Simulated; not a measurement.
Consider the ligand exchange at the Al–C bond: `F[CH2][AlH2]` + `[SiH3][AlH][SH]` → `[AlH2][S][AlH][SiH3]` + fluoromethane.

Calculated with an electronic-structure code (gas phase, PBE0-D4/def2-TZVP geometries, no zero-point term in ΔE). CCSD(T)/CBS is the MP2 limit (def2-TZVPP, def2-QZVPP) plus CCSD(T) − MP2 in def2-TZVPP, frozen cores. This one scheme is used for every species. DFT in def2-TZVPP. B3LYP here is the variant with VWN-RPA as its local correlation; programs differ in this. Each species was taken in one conformer, which may not be the lowest. Close contacts that the SMILES don't draw, and that count in the energies: H···Al 2.01 Å in `[AlH2][S][AlH][SiH3]`.

```csv
level,ΔE (kcal/mol),difference from CCSD(T)/CBS
PBE-D4,-37.4,0.3
ωB97X-V,-35.9,1.8
ωB97M-V,-36.7,1.0
B2PLYP,-34.7,3.0
PBE-QIDH,-39.4,-1.7
B3LYP,-32.1,5.6
BHLYP,-33.7,4.0
CCSD/def2-TZVPP,-35.9,1.8
SCS-MP2/def2-QZVPP,-37.2,0.5
MP2/CBS(def2),-39.6,-1.9
CCSD(T)/CBS,-37.7,0
```

Largest T1 diagnostic among the species: 0.013.

The D4 term adds −2.8 kcal/mol with B3LYP and −1.5 kcal/mol with PBE0; it sums over pairs of atoms, weighted by their polarisabilities, and B3LYP, whose exchange is more repulsive, gets the larger term. From PBE to PBE0 (25 % exact exchange), in def2-TZVPP and without D4, ΔE moves by −1.6 kcal/mol. Leaving LDA and LC-ωPBE aside and taking each functional with its dispersion term where it has one, the values, not all of them listed here, spread over 6.1 kcal/mol, from r2SCAN0-D4 to BLYP-D4. LDA lies −3.3 kcal/mol from PBE without D4.

CCSD(T)/CBS has its own doubt, a few kJ/mol and more with outer-core shells, so smaller differences from it don't rank the levels.

Wall times of runs on species here (5 to 10 atoms): BLYP-D4/def2-TZVPP single point (4 runs), 0.55 to 6 s each; r2SCAN0-D4/def2-TZVPP single point (4 runs), 1.2 to 14 s each; MP2/def2-QZVPP single point (3 runs), 8 to 48 s each; PBE0-D4/def2-TZVP vibrational analysis (4 runs), 7.5 s to 4.4 min each. They ran on 2 threads of Arm Neoverse V1 or Arm Neoverse V2 (where recorded). Some hosts were shared, so the times are rough. The program was a development build.
